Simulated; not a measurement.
Task: Species: Rf III. Configuration: [Rn] 5f13 6d2 7p1 (not the ground configuration). Method: scalar-relativistic Kohn-Sham, BLYP, spin-unpolarised, spherical densities, point nucleus; computed with a radial shooting solver on a logarithmic mesh with Libxc functionals. Some entries of the table are withheld. Estimate them.

| orbital | occ. | eigenvalue (eV) | <r> (bohr) |
|---|---|---|---|
| 1s | 2 | -158354.5 | 0.01118 |
| 2s | 2 | -31138.67 | 0.04696 |
| 2p | 6 | -24436.86 | (1) |
| 3s | 2 | -8176.529 | 0.1218 |
| 3p | 6 | -6368.885 | (2) |
| 3d | 10 | (3) | 0.1187 |
| 4s | 2 | -2247.050 | 0.2609 |
| 4p | 6 | (4) | 0.2876 |
| 4d | 10 | -1183.348 | 0.2969 |
| 4f | 14 | (5) | 0.2851 |
| 5s | 2 | (6) | 0.5238 |
| 5p | 6 | -361.8988 | 0.5991 |
| 5d | 10 | -194.5883 | 0.6862 |
| 6s | 2 | -100.7777 | 1.126 |
| 6p | 6 | -55.0294 | 1.420 |
| 5f | 13 | -41.5390 | 0.9163 |
| 6d | 2 | -20.0011 | 2.151 |
| 7p | 1 | -13.5512 | 3.670 |

Result: 
(1) 2p <r> (bohr): 0.04577
(2) 3p <r> (bohr): 0.1295
(3) 3d eigenvalue (eV): -5115.037
(4) 4p eigenvalue (eV): -1661.195
(5) 4f eigenvalue (eV): -712.7981
(6) 5s eigenvalue (eV): -552.0662

Timing: the run behind this took 0.16 s (wall time) on one thread (processor not recorded).
